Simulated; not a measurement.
Reaction (formal exchange of groups at a B–N bond): `C=NB(F)Br` + `N=C(O)Cl` → `FB(Cl)Br` + `C=NC(=N)O`

Computed with an electronic-structure code on PBE0-D4/def2-TZVP structures; ΔE is electronic, products minus reactants. CCSD(T)/CBS adds triple-zeta CCSD(T) − MP2 to the extrapolated MP2 energy (def2 sets, frozen cores). Functionals use def2-TZVPP. B3LYP here is the variant with VWN-RPA as its local correlation; programs differ in this. For Br outer-core shells are correlated without core-valence functions, which leaves a few kJ/mol of doubt a bond. Scalar relativity is left out up to krypton. Each species was taken in one conformer, which may not be the lowest.

```json
{"level": "B97M-V", "ΔE (kcal/mol)": "-8.8", "difference from CCSD(T)/CBS": "0.6"}
{"level": "B3LYP-D4", "ΔE (kcal/mol)": "-6.4", "difference from CCSD(T)/CBS": "3.0"}
{"level": "r2SCANh-D4", "ΔE (kcal/mol)": "-7.8", "difference from CCSD(T)/CBS": "1.6"}
{"level": "PBE-QIDH", "ΔE (kcal/mol)": "-9.3", "difference from CCSD(T)/CBS": "0.1"}
{"level": "BLYP", "ΔE (kcal/mol)": "-4.7", "difference from CCSD(T)/CBS": "4.7"}
{"level": "PBE0", "ΔE (kcal/mol)": "-7.6", "difference from CCSD(T)/CBS": "1.8"}
{"level": "B3LYP", "ΔE (kcal/mol)": "-6.2", "difference from CCSD(T)/CBS": "3.2"}
{"level": "HF/def2-TZVPP", "ΔE (kcal/mol)": "-10.5", "difference from CCSD(T)/CBS": "-1.1"}
{"level": "HF/CBS(def2)", "ΔE (kcal/mol)": "-10.4", "difference from CCSD(T)/CBS": "-1.0"}
{"level": "CCSD/CBS(def2)", "ΔE (kcal/mol)": "-9.4", "difference from CCSD(T)/CBS": "0.0"}
{"level": "CCSD(T)/CBS", "ΔE (kcal/mol)": "-9.4", "difference from CCSD(T)/CBS": "0"}
```

Largest T1 diagnostic among the species: 0.015.

From PBE to PBE0 (25 % exact exchange), in def2-TZVPP and without D4, ΔE moves by −1.7 kcal/mol. Leaving LDA and LC-ωPBE aside and taking each functional with its dispersion term where it has one, the values, not all of them listed here, spread over 4.3 kcal/mol, from PBE-QIDH to BLYP-D4. At CCSD(T), def2-SVP lies −2.5 kcal/mol from the extrapolated value and def2-TZVPP −0.5 kcal/mol.

CCSD(T)/CBS has its own doubt, a few kJ/mol and more with outer-core shells, so smaller differences from it don't rank the levels.

Wall-clock times of runs on species here (4 to 9 atoms): BLYP-D4/def2-TZVPP single point (4 runs), 1.4 to 2.3 s each; PBE0-D4/def2-TZVPP single point (4 runs), 2 to 3.2 s each; CCSD(T)/def2-SVP single point (4 runs), 1.4 to 6 s each; r2SCANh-D4/def2-TZVPP single point (4 runs), 3.5 to 6.5 s each; PBE0-D4/def2-TZVP relaxation (4 runs), 20 to 61 s each; PBE0-D4/def2-TZVP vibrational analysis (4 runs), 58 s to 2.4 min each. They ran on 2 to 4 threads of Arm Neoverse V1 (where recorded). Some hosts were shared, and the program was a development build.
